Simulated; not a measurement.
Ra I, 88 electrons, occupied as [Xe] 4f14 5d10 6p6 7s2 7p2 (not the ground configuration). Method: scalar-relativistic Kohn-Sham, SOGGA, spin-polarised, spherical densities, finite nucleus; open shells are filled with parallel spins first (spin-orbit coupling, left out, can overturn this in heavy ions); Fermi nuclear charge, rms radius 5.7211 fm; computed with a radial shooting solver on a logarithmic mesh with Libxc functionals.

X-ray form factor f0, the Fourier transform of the density (f0(0) = 88):

sin(theta)/lambda (1/angstrom),f0 (electrons)
0.05,85.718
0.1,81.279
0.15,77.115
0.2,73.277
0.25,69.483
0.3,65.776
0.4,58.987
0.5,53.081
0.6,47.913
0.8,39.568
1,33.334
1.25,27.268
1.5,22.506
2,16.523

Time and hardware: the run behind this needed 0.34 s on one thread (processor not recorded).
